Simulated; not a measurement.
Species: the thallium ion Tl3+. Configuration: [Xe] 4f14 5d10.

All-electron calculation, Dirac Kohn-Sham, PBEsol, spin-unpolarised, spherical densities, point nucleus. Program: a radial shooting solver on a logarithmic mesh with Libxc functionals.

Energy parts (hartree):
| part | energy |
|---|---|
| total | -20281.2848 |
| kinetic | 23509.2008 |
| electron-nucleus | -51180.8181 |
| Hartree | 7765.9218 |
| exchange-correlation | -375.5893 |

Orbitals (lengths in bohr, moments of r in powers of bohr):
orbital  occ.  eigenvalue (hartree)   <1/r>       <r^4>
1s1/2       2             -3141.723   99.52   3.757e-07
2s1/2       2             -559.7944   24.55  0.00005415
2p1/2       2             -537.3516   24.49  0.00003202
2p3/2       4             -461.4674   19.69  0.00005096
3s1/2       2             -134.4169   9.002    0.001961
3p1/2       2             -124.3104   8.911    0.001703
3p3/2       4             -107.4416   7.656    0.002396
3d3/2       4             -90.78656   7.557    0.001577
3d5/2       6             -87.18389   7.275    0.001746
4s1/2       2             -30.82546   3.819     0.04334
4p1/2       2             -26.47551   3.709     0.04591
4p3/2       4             -22.37061   3.273     0.06382
4d3/2       4             -15.27833   3.075     0.07453
4d5/2       6             -14.51261   2.976     0.08225
5s1/2       2              -5.88197   1.573       1.077
4f5/2       6              -5.35414   2.625      0.1337
4f7/2       8              -5.18508   2.587      0.1415
5p1/2       2              -4.42135   1.448       1.485
5p3/2       4              -3.67503   1.288       2.181
5d3/2       4              -1.68012  0.9961       6.693
5d5/2       6              -1.59504  0.9598       7.670
6s1/2       0              -1.28573  0.5917       40.24
6p1/2       0              -0.96343  0.5052       73.99
6p3/2       0              -0.87197  0.4603       102.7

The highest occupied level is 5d5/2 at -43.403 eV. For comparison, the ionisation energy in NIST's Atomic Spectra Database is 51.14 eV (measured). In exact Kohn-Sham theory the highest level is minus the ionisation energy, but local and semilocal functionals leave it too shallow, through self-interaction and a potential that decays too fast; potentials with the right tail come closer. The density falls to 0.001 e/bohr^3 at r = 3.20 bohr. Summed over all electrons, <r^2> = 37.49 bohr^2, which gives a Langevin (diamagnetic) susceptibility term of -29.7 x 10^-6 cm^3/mol.

Cost: the calculation behind this needed 0.26 s (wall time) on one thread (processor not recorded).
